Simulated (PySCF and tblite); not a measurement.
Values are calculated unless marked as measured or tabulated.
# Dynamics report: rotation

System: C₇H₅FO, numbered as in [O:1]=[CH:2][c:3]1[cH:4][cH:5][c:6]([F:7])[cH:8][cH:9]1.

Motion: rotation about the C3–C2 bond (torsion C4–C3–C2–O1 from -180° to 0°, rising). Geometries: GFN2-xTB; energies: PBE0/pcSseg-1 + D3(BJ), IEF-PCM dimethylsulfoxide; zero-point and thermal terms from GFN2-xTB harmonic modes (soft modes blended into free rotors). Rates follow Eyring's equation with the number of equivalent paths and no tunnelling. Shieldings: GIAO at the same DFT level; methyl-like tops are averaged, other torsions stay as in the two minima; line shapes leave out couplings. Run with tblite and PySCF.

| point | symmetry | E(GFN2) kcal/mol | E(DFT) kcal/mol | ZPE change kcal/mol | lowest mode cm⁻¹ | dipole D |
| --- | --- | --- | --- | --- | --- | --- |
| start | Cs | 0.0 | 0.0 | 0.00 | 86 | 3.07 |
| saddle | Cs | 5.8 | 10.1 | -0.43 | 140i | 2.41 |
| end | Cs | 0.0 | 0.0 | 0.00 | 86 | 3.07 |

| Quantity | Value |
| --- | --- |
| Electronic barrier | 10.1 kcal/mol |
| Barrier with zero-point energy | 9.7 kcal/mol |
| ΔH‡ (298 K) | 9.3 kcal/mol |
| ΔS‡ (298 K, symmetry apart) | -2.2 cal/(mol K) |
| Paths | 2 equivalent paths |
| End point | the same structure with atoms interchanged, or its mirror image |
| Mean lifetime of the start against this motion at 298 K | 1.6 µs |
| Cost | 53 s on 1 thread of Arm Neoverse V1, on a host shared with other jobs (rough), peak memory 0.9 GiB, launched as `OMP_NUM_THREADS=1 python ens_run.py task.json out` |

```
T/K  ΔG‡ kcal/mol    k s⁻¹
200           9.8      164
250           9.9  2.4×10⁴
298          10.0  6.2×10⁵
350          10.1  7.5×10⁶
400          10.2  4.6×10⁷
```

ΔG and ΔG‡ leave out symmetry numbers and mirror images; rates count paths: 2 out.

Sites that the motion interchanges:

```json
{"nucleus": "¹³C", "site": "C4", "ppm": "145.5", "scale": "δ against TMS"}
{"nucleus": "¹³C", "site": "C9", "ppm": "137.5", "scale": "δ against TMS"}
```

| nucleus | sites | ¹H MHz | spread Hz | coalescence K | k there s⁻¹ |
| --- | --- | --- | --- | --- | --- |
| ¹³C | C4 / C9 | 90 | 182 | 208 | 404 |
| ¹³C | C4 / C9 | 100 | 202 | 208 | 448 |
| ¹³C | C4 / C9 | 600 | 1213 | 225 | 2710 |
